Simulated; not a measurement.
Reactions of `[F][Al]([F])[O][SiH3]`.

Computed with an electronic-structure code on PBE0-D4/def2-TZVP structures; ΔE is electronic, products minus reactants. CCSD(T)/CBS is the MP2 limit (def2-TZVPP, def2-QZVPP) plus CCSD(T) − MP2 in def2-TZVPP, frozen cores. This one scheme is used for every species, atoms too. DFT in def2-TZVPP. Open shells (•) are unrestricted, without spin–orbit coupling. Spin–orbit coupling would lower the free atoms: a little for F. For Ga outer-core shells are correlated without core-valence functions, so the limit isn't a true one: a few kJ/mol of doubt a bond, and 10 to 20 or more in all where bonds break to atoms. Scalar relativity is left out up to krypton. One conformer a species, not always the lowest.

```csv
reaction,ωB97M-V (eV),CCSD(T)/CBS(def2) (eV)
`[F][Al]([F])[O][SiH3]` + `CCCO` → `CCCO[SiH3]` + `[OH][Al]([F])[F]`,0.18,0.19
`[F][Al]([F])[O][SiH3]` + H₂O → `[OH][Al]([F])[F]` + `O[SiH3]`,0.21,0.26
`[F][Al]([F])[O][SiH3]` + NH₃ → `[NH2][Al]([F])[O][SiH3]` + H–F,0.87,0.87
`[F][Al]([F])[O][SiH3]` + H₂S → `[F][Al]([SH])[O][SiH3]` + H–F,0.67,0.66
`[F][Al]([F])[O][SiH3]` + `COCS` → `COCS[SiH3]` + `[OH][Al]([F])[F]`,0.51,0.51
`[F][Al]([F])[O][SiH3]` + `F[CH]([AlH2])[SiH3]` → `F[CH]([AlH2])[SiH2][SiH3]` + `[OH][Al]([F])[F]`,1.10,1.08
`[F][Al]([F])[O][SiH3]` + `N=[C](O)[GaH2]` → `O/[C]([GaH2])=N/[SiH3]` + `[OH][Al]([F])[F]`,0.45,0.45
`[F][Al]([F])[O][SiH3]` → `[F][Al][O][SiH3]`• + F•,6.84,6.92
`[F][Al]([F])[O][SiH3]` + CH₃NH₂ → `C[NH][Al]([F])[F]` + `O[SiH3]`,0.64,0.66
`[F][Al]([F])[O][SiH3]` → `[OH][Al]([F])[F]` + `[SiH2]`,3.49,3.55
```

Largest T1 diagnostic: 0.015, for `O/[C]([GaH2])=N/[SiH3]`.

Wall-clock times of runs on species here (2 to 15 atoms): PBE0-D4/def2-TZVPP single point (21 runs), 0.15 to 5 s each on 2 to 4 threads; CCSD(T)/def2-TZVPP single point (21 runs), 0.25 s to 12 min each on 2 to 4 threads, plus one NVIDIA H100 GPU for 3 of the runs. They ran on various AMD EPYC and Arm Neoverse processors (where recorded). Some hosts and some GPUs were shared, and the program was a development build.
